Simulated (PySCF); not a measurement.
B(H)(F)2(NH3) (BF2H4N), SMILES FBF.N (of its parts, which are bonded in the computed structure), neutral, multiplicity 1.

Geometry optimised at r2SCAN-D4/def2-SVP.

The numbers are results of TDDFT-B3LYP/def2-SVPD in PySCF, not measurements.

Vertical excitations. Gas-phase values at a fixed geometry. State labels are in the subgroup Cs.

Computed excitation energies, oscillator strengths and character:
| state | symmetry | energy (eV) | λ (nm) | f | main pairs |
|---|---|---|---|---|---|
| S1 | A' | 6.78 | 183 | 0.049 | HOMO→LUMO 100 % |
| S2 | A" | 8.48 | 146 | 0.012 | HOMO→LUMO+1 72 %, HOMO−1→LUMO 27 % |
| S3 | A" | 8.54 | 145 | 0.019 | HOMO−1→LUMO 73 %, HOMO→LUMO+1 26 % |
| S4 | A' | 8.60 | 144 | 0.115 | HOMO→LUMO+2 96 % |
| S5 | A' | 8.70 | 143 | 0.035 | HOMO−2→LUMO 96 % |
| S6 | A' | 8.83 | 140 | 0.040 | HOMO→LUMO+3 99 % |
| S7 | A" | 9.03 | 137 | 0.006 | HOMO−3→LUMO 97 % |
| S8 | A' | 9.71 | 128 | 0.080 | HOMO→LUMO+4 98 % |
| S9 | A" | 9.85 | 126 | 0.024 | HOMO→LUMO+5 96 % |
| S10 | A' | 10.34 | 120 | 0.022 | HOMO→LUMO+6 97 % |
| T1 | A' | 6.57 | 189 | 0 | HOMO→LUMO 99 % |
| T2 | A' | 8.34 | 149 | 0 | HOMO→LUMO+2 83 % |
| T3 | A" | 8.38 | 148 | 0 | HOMO→LUMO+1 96 % |
| T4 | A" | 8.50 | 146 | 0 | HOMO−1→LUMO 97 % |
Triplets are in the Tamm–Dancoff approximation, which puts them higher than full response would, so one can lie above its singlet here.
